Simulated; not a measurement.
```yaml
crystal:
  periodic: [false, false, false]
  atoms:
    - {symbol: O, position_ang: [-2.177470, 0.659409, 0.475616]}
    - {symbol: C, position_ang: [-0.824610, 0.725208, -0.048738]}
    - {symbol: C, position_ang: [-0.170928, -0.630427, 0.261825]}
    - {symbol: Si, position_ang: [1.648264, -0.659479, -0.319138]}
    - {symbol: H, position_ang: [-2.615207, 1.514564, 0.405089]}
    - {symbol: H, position_ang: [-0.334520, 1.544258, 0.526074]}
    - {symbol: H, position_ang: [-0.755561, 0.999667, -1.053633]}
    - {symbol: H, position_ang: [-0.730422, -1.442718, -0.300645]}
    - {symbol: H, position_ang: [-0.173815, -0.877889, 1.361784]}
    - {symbol: H, position_ang: [2.438063, 0.327496, 0.384881]}
    - {symbol: H, position_ang: [2.201622, -2.062416, -0.045368]}
    - {symbol: H, position_ang: [1.682836, -0.411213, -1.760507]}
basis:
  gaussian: {orbitals: aug-cc-pVTZ}
magnetization: {spin_polarized: true, initial_magnetization: 6}
hamiltonian: {xc: {name: r2SCAN}, dispersion: d3bjatm}
```

```sh
$ dft run in.yaml --threads 4 --pin off --events-out ev --progress --plain --max-ram 10444MiB
```

It prints (some lines left out):

```
Functional definition: r2SCAN
1459 factors; their error is unknown
mean field evaluation 1: about -12080.4280 eV, gradient 6.7e1 eV
mean field evaluation 2: about -11904.2728 eV, gradient 1.5e2 eV
mean field evaluation 4: about -12018.8264 eV, gradient 1.0e2 eV
mean field evaluation 8: about -12104.3951 eV, gradient 1.1e1 eV
mean field evaluation 16: about -12106.2390 eV, gradient 3.5e-1 eV
mean field evaluation 32: about -12106.2148 eV, gradient 5.0e-4 eV
mean field -12106.21477086 eV, -444.8951869421 hartree, gradient 1.9e-5 eV, S^2 12.013891; 10 other end points of the search recorded, 0 dependent functions left out
reference -12106.21481829 eV, -444.8951886850 hartree; 24, 18 occupied and 348, 354 virtual orbitals, 1459 factors
Total energy: -12106.27628046 eV, -444.8974473781 hartree
```

Q: What is wrong with this run?

A: The spin is set far too high for this molecule. Self-consistency was reached. The result belongs to that input, not to the molecule as meant.
